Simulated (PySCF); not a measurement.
Geometries of 2 isomers of C7H5F3O, from PySCF 2.14.0, PBE0-D3(BJ)/def2-SVP geometry optimisation, gas phase. One conformer each, no zero-point energy, no frequencies.

Question: Which isomer lies lower at this level?
A.
```xyz
16
angstrom
O     -3.105    0.332   -0.668
C     -1.801    0.177   -0.380
C     -1.002    1.328   -0.353
C      0.349    1.224   -0.060
C      0.926   -0.022    0.208
C      2.398   -0.122    0.474
F      2.840    0.906    1.207
F      3.112   -0.117   -0.662
F      2.712   -1.247    1.125
C      0.128   -1.165    0.183
C     -1.228   -1.070   -0.109
H     -3.543   -0.526   -0.656
H     -1.466    2.293   -0.560
H      0.968    2.123   -0.031
H      0.570   -2.139    0.400
H     -1.850   -1.970   -0.124
```
B.
```xyz
16
angstrom
F      2.232   -1.868    0.386
C      2.592   -0.586    0.365
F      2.620   -0.160    1.629
F      3.812   -0.498   -0.127
O      1.785    0.160   -0.407
C      0.415    0.180   -0.225
C     -0.300    0.791   -1.252
C     -1.686    0.873   -1.170
C     -2.357    0.342   -0.069
C     -1.627   -0.264    0.950
C     -0.236   -0.349    0.888
H      0.248    1.194   -2.106
H     -2.245    1.352   -1.977
H     -3.445    0.400   -0.006
H     -2.142   -0.681    1.819
H      0.317   -0.819    1.699
```

Answer: A. That is `Oc1ccc(C(F)(F)F)cc1` (4-(trifluoromethyl)phenol), 2.8 kcal/mol below the other.

```tsv
SMILES	atoms numbered as above	E (Eh)	relative (kcal/mol)	relative (kJ/mol)	dipole (D)
Oc1ccc(C(F)(F)F)cc1	[OH:1][c:2]1[cH:3][cH:4][c:5]([C:6]([F:7])([F:8])[F:9])[cH:10][cH:11]1	-643.38579	0.0	0.0	3.37
FC(F)(F)Oc1ccccc1	[F:1][C:2]([F:3])([F:4])[O:5][c:6]1[cH:7][cH:8][cH:9][cH:10][cH:11]1	-643.38134	2.8	11.7	2.00
```

As drawn, the lower has an O–H bond, which the higher lacks.

Run times: of two timed runs behind this (PBE0-D3(BJ)/def2-SVP geometry optimisation; inputs of 16 atoms), the shorter took 2.7 min of wall time and the longer 5.5 min, on one thread (processor not recorded).
